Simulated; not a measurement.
A set of 12 reactions (ligand exchange), with CCSD(T)/CBS values in kJ/mol:

| reaction | ΔE |
| --- | --- |
| `B[CH2][AlH2]` + `C[NH][AlH2]` → `C[N]([AlH2])[AlH2]` + `BC` | -49.6 |
| `B[Si](O)(F)[SiH3]` + `CB[SiH2]S` → `BS[SiH2]BC` + `O[SiH](F)[SiH3]` | -123.7 |
| `CSB(C)O` + H₂Se → `CB(O)[SeH]` + CH₃SH | 8.4 |
| `BC(=N)CF` + `O[CH2][GeH3]` → `BO[CH2][GeH3]` + `N=CCF` | -159.2 |
| `C=[C]([AlH2])[SiH2]O` + `C[SiH2]N` → `C[SiH2]N[SiH2]O` + `C=[CH][AlH2]` | -66.7 |
| `[OH][Ge][Br]` + `CNC` → `C[N](C)[Ge][OH]` + HBr | 68.2 |
| `N[SiH2]C(F)[SiH3]` + `NC(O)(F)F` → `NC(F)(F)O[SiH3]` + `N[SiH2]CF` | -94.5 |
| `O[SiH2]C#C[SiH3]` + `BCO` → `BCO[SiH3]` + `C#C[SiH2]O` | -48.8 |
| `N[SiH](O)F` + `N[SiH](O)O` → `N[Si@H](O)O[Si@@H](N)O` + H–F | 20.3 |
| `[SiH3]C[SiH]1[AlH][SiH2]1` + CH₃SH → `CS[SiH3]` + `C[SiH]1[AlH][SiH2]1` | -49.0 |
| `[CH3][SnH3]` + NH₃ → `[NH2][SnH3]` + CH₄ | -10.1 |
| `[SiH3][O][InH2]` + `CC(=O)O` → `CC(=O)O[SiH3]` + `[OH][InH2]` | 26.4 |

Gas-phase electronic energies from the program, PBE0-D4/def2-TZVP geometries. CCSD(T)/CBS is the MP2 limit (def2-TZVPP, def2-QZVPP) plus CCSD(T) − MP2 in def2-TZVPP, frozen cores. This one scheme is used for every species. DFT in def2-TZVPP. B3LYP here is the variant with VWN-RPA as its local correlation; programs differ in this. def2 core potentials past Kr. For Br, Ge, In, Se, Sn outer-core shells are correlated without core-valence functions, which leaves a few kJ/mol of doubt a bond. Scalar relativity is left out up to krypton. One conformer a species, not always the lowest. Close contacts that the SMILES don't draw, and that count in the energies: O···B 1.68 Å in `BCO`.

Give the mean, mean absolute and largest difference (level minus CCSD(T)/CBS, kJ/mol) for: PBE-D4, B3LYP-D4, ωB97M-V, B2PLYP, PBE, r2SCAN, B3LYP, MP2/def2-TZVPP, SCS-MP2/def2-TZVPP, CCSD/def2-TZVPP, MP2/def2-QZVPP, HF/CBS(def2), MP2/CBS(def2), CCSD/CBS(def2). (Estimate.)

The program gave:
```json
{"level": "PBE-D4", "mean": "5.0", "mean absolute": "6.3", "largest": "19.1"}
{"level": "B3LYP-D4", "mean": "-0.2", "mean absolute": "2.6", "largest": "8.6"}
{"level": "ωB97M-V", "mean": "1.5", "mean absolute": "2.0", "largest": "9.2"}
{"level": "B2PLYP", "mean": "-0.4", "mean absolute": "3.5", "largest": "9.5"}
{"level": "PBE", "mean": "5.9", "mean absolute": "7.6", "largest": "19.6"}
{"level": "r2SCAN", "mean": "2.0", "mean absolute": "4.1", "largest": "9.0"}
{"level": "B3LYP", "mean": "1.3", "mean absolute": "5.5", "largest": "17.5"}
{"level": "MP2/def2-TZVPP", "mean": "-1.6", "mean absolute": "3.0", "largest": "-10.2"}
{"level": "SCS-MP2/def2-TZVPP", "mean": "-1.9", "mean absolute": "2.9", "largest": "-7.4"}
{"level": "CCSD/def2-TZVPP", "mean": "-0.3", "mean absolute": "2.1", "largest": "-4.2"}
{"level": "MP2/def2-QZVPP", "mean": "-1.7", "mean absolute": "2.5", "largest": "-10.0"}
{"level": "HF/CBS(def2)", "mean": "-3.0", "mean absolute": "13.6", "largest": "-43.4"}
{"level": "MP2/CBS(def2)", "mean": "-1.4", "mean absolute": "2.1", "largest": "-9.8"}
{"level": "CCSD/CBS(def2)", "mean": "-0.1", "mean absolute": "2.4", "largest": "-7.6"}
```

The largest T1 diagnostic in the set is 0.017, for `[OH][InH2]` (customary mark 0.02).

CCSD(T)/CBS is a level of theory with its own doubt, and the functionals carry their triple-zeta basis error, so these figures describe this set and don't rank the functionals.

Wall-clock times of runs on species here (2 to 15 atoms): PBE-D4/def2-TZVPP single point (47 runs), 0.2 to 6 s each on 2 to 4 threads, plus one NVIDIA H100 GPU for 2 of the runs; B3LYP-D4/def2-TZVPP single point (47 runs), 0.25 to 11 s each on 2 to 4 threads, plus one NVIDIA H100 GPU for 2 of the runs; B97M-V/def2-TZVPP single point (39 runs), 0.45 to 21 s each on 2 to 4 threads; wB97M-V/def2-TZVPP single point (47 runs), 0.55 to 24 s each on 2 to 4 threads, plus one NVIDIA H100 GPU for 2 of the runs; PBE0-D4/def2-TZVP relaxation (47 runs), 0.76 s to 7.6 min each on 2 to 4 threads, plus one NVIDIA H100 GPU for 2 of the runs; PBE0-D4/def2-TZVP vibrational analysis (39 runs), 1.2 s to 5 min each on 2 to 4 threads. They ran on various AMD EPYC, Arm Neoverse and Intel Xeon processors (where recorded). Some hosts and some GPUs were shared, so the times are rough. The program was a development build.
